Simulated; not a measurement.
Born–Oppenheimer molecular dynamics of F3H3Si (7 atoms, charge 0, multiplicity 1). It starts at the highest image of a converged band. Of that band: Neighbouring images differ by up to 1.3 eV, so the band resolves the path poorly. A vibrational analysis at the climbing image gives one clearly imaginary mode, 938i cm⁻¹: a first-order saddle point.

Level of theory: RKS BLYP-D4/def2-SVP.

* ensemble: NVE (velocity Verlet)
* time step: 0.5 fs
* steps asked: 200
* starting velocities drawn for: 300 K
* seed: 9516

First frame:

```xyz
7
Properties=species:S:1:pos:R:3
Si -0.242 0.000 -0.044
H 0.170 -0.009 1.606
F 1.380 -0.030 -0.300
H -0.650 1.178 -0.837
F -0.694 -1.474 -0.557
F -1.839 0.161 1.020
H -0.828 0.068 1.667
```

(1) How far do the bonds stretch over the last three quarters of this one trajectory? (Pairs bonded in most of those frames.)

Results:

(1) 
| bond | mean (Å) | spread (Å) | shortest | longest |
| --- | --- | --- | --- | --- |
| Si1–F3 | 1.650 | 0.064 | 1.55 | 1.74 |
| Si1–H4 | 1.483 | 0.026 | 1.44 | 1.53 |
| Si1–F5 | 1.629 | 0.014 | 1.61 | 1.66 |
| Si1–F6 | 1.649 | 0.080 | 1.52 | 1.76 |
| H2–H7 | 0.773 | 0.016 | 0.75 | 0.80 |

Mean temperature of the second half: 2473 K. The conserved energy stayed within 0.082 meV per atom of its start (net change 0.0027 meV per atom), so the integration is sound. The kinetic energy rose, since the run started high on the potential surface and went downhill. It ends in pieces (F3HSi + H2), so much of that is their flight and rotation, not heat. A run of 0.1 ps of so small a system gives no equilibrium averages. The orbitals stay closed-shell, which can raise the energy where a bond breaks towards radicals; this wasn't checked here.

Time of the run: 2.2 min on 1 thread of AMD EPYC 9R45 96-Core Processor (Zen 5), on a shared host, peak memory 0.14 GiB.
